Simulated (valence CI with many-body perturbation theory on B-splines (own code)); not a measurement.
# Forbidden lines of Fr²²⁺

Level of theory: configuration interaction combined with many-body perturbation theory (CI+MBPT): five valence electrons over a frozen Dirac-Fock core [Kr] 4d10 4f14, a basis of 9 s, 9 p, 8 d, 6 f, 3 g, 1 h functions for each j, with the one-electron correlation potential Σ1 (screened to all orders), the two-electron term Σ2, the three-electron term Σ3, Breit, model QED; selected single and double excitations, second order for the rest (own B-spline code, finite nucleus).

No measured spectrum was set against this ion. As an estimate, levels hold to about 250 cm⁻¹ or 0.2 % of their energy and the worst to 1 %, as in measured heavy ions of charge 2 to 7; those with d or f electrons hold less well. The list stops below the first excitations out of the core.

Lines 1 to 12 of 12 in falling wavelength, among levels below 99.639 eV, chosen from the decays that carry over 1 % of a level's rate. Wavelengths and rates use the calculated energies, so an error of 2000 cm⁻¹ moves a line at 29.45 nm by 0.59 % and its rate by three times that or more. Electric multipoles are in the length gauge, E1 and E2 with the static RPA response of the core. S is in atomic units (e²a₀⁴ for E2 and M2, e²a₀⁶ for E3), for M1 in squared Bohr magnetons. Weak lines are less certain than strong ones. Lines between different terms over intervals too small for the method are left out, as are lines whose strength nearly cancels.

Levels are named by their leading jj configuration (3d3/2^4 stands for four electrons in 3d with j = 3/2), which in mixed levels can hold well under half, so a name can repeat and another be missing.

```
λ vac (nm)                       Upper                       Lower  Type   A (s⁻¹)  S (a.u.)
     29.45  (5s^2 5p1/2 5p3/2^2) J=3/2  (5s^2 5p1/2^2 5p3/2) J=3/2    M1  7.41e+05  2.80e+00
     29.45  (5s^2 5p1/2 5p3/2^2) J=3/2  (5s^2 5p1/2^2 5p3/2) J=3/2    E2  1.52e+04  1.20e-01
     29.04        (5s^2 5p3/2^3) J=3/2  (5s^2 5p1/2 5p3/2^2) J=1/2    M1  1.88e+05  6.82e-01
     29.04        (5s^2 5p3/2^3) J=3/2  (5s^2 5p1/2 5p3/2^2) J=1/2    E2  1.99e+04  1.47e-01
     27.53  (5s^2 5p1/2 5p3/2^2) J=5/2  (5s^2 5p1/2^2 5p3/2) J=3/2    M1  1.31e+05  6.08e-01
     27.53  (5s^2 5p1/2 5p3/2^2) J=5/2  (5s^2 5p1/2^2 5p3/2) J=3/2    E2  6.43e+04  5.44e-01
     26.72        (5s^2 5p3/2^3) J=3/2  (5s^2 5p1/2 5p3/2^2) J=5/2    M1  2.33e+05  6.59e-01
     26.72        (5s^2 5p3/2^3) J=3/2  (5s^2 5p1/2 5p3/2^2) J=5/2    E2  1.26e+05  6.10e-01
     25.43  (5s^2 5p1/2 5p3/2^2) J=1/2  (5s^2 5p1/2^2 5p3/2) J=3/2    M1  4.90e+05  5.97e-01
     25.43  (5s^2 5p1/2 5p3/2^2) J=1/2  (5s^2 5p1/2^2 5p3/2) J=3/2    E2  6.62e+04  1.26e-01
     25.13        (5s^2 5p3/2^3) J=3/2  (5s^2 5p1/2 5p3/2^2) J=3/2    M1  9.90e+05  2.33e+00
     25.13        (5s^2 5p3/2^3) J=3/2  (5s^2 5p1/2 5p3/2^2) J=3/2    E2  2.91e+04  1.04e-01
```

Time and hardware: the run behind this needed 1.9 min (wall time) on one thread of Arm Neoverse V2. The host was shared, so the time is rough.
